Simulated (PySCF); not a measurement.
Here is a job for PySCF.
```python
from pyscf import gto, scf, dft

mol = gto.M(
    atom='''
F    -1.066300   -0.744400   -0.067500
C    -0.002300    0.074600    0.008200
F     1.109400   -0.676100   -0.088800
H    -0.008300    0.572800    0.987100
H    -0.032500    0.773100   -0.839000
''',
    basis='def2-sv(p)',
    charge=0,
    spin=2,
    verbose=4,
)

mf = dft.UKS(mol)
mf.xc = 'b97-1'
mf.kernel()
```

**Question.** What does this run give for the <S^2>, total energy, number of basis functions?

**Answer.** 
| Property | Result |
|---|---|
| <S^2> | 2.003 |
| total energy | -238.3626 Eh |
| number of basis functions | 46 |

These values belong to a triplet (`spin=2`), an excited state of difluoromethane, whose ground state is a closed-shell singlet. The SCF solution isn't shown to be the lowest triplet.
